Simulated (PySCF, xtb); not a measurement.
B(H)3(PH3) cation (BH6P), SMILES B.P (of its parts, which are bonded in the computed structure), charge +1, multiplicity 2.

Harmonic wavenumbers (cm⁻¹) from xtb with GFN2-xTB at its own minimum, in rising order: 170, 425, 468, 534, 619, 648, 954, 955, 979, 1031, 1039, 1054, 2275, 2363, 2379, 2420, 2427, 2433.

Problem. What does r2SCAN-D4/def2-TZVP (PySCF) give at its own minimum? (Estimate from the structure and the level; the computed values follow.)

Solution. 119, 439, 445, 598, 662, 696, 752, 981, 1024, 1078, 1097, 1384, 2097, 2287, 2485, 2505, 2522, 2765. Paired by order, the mean absolute difference is 101 cm⁻¹ and the zero-point energies are 33.1 and 34.2 kcal/mol.
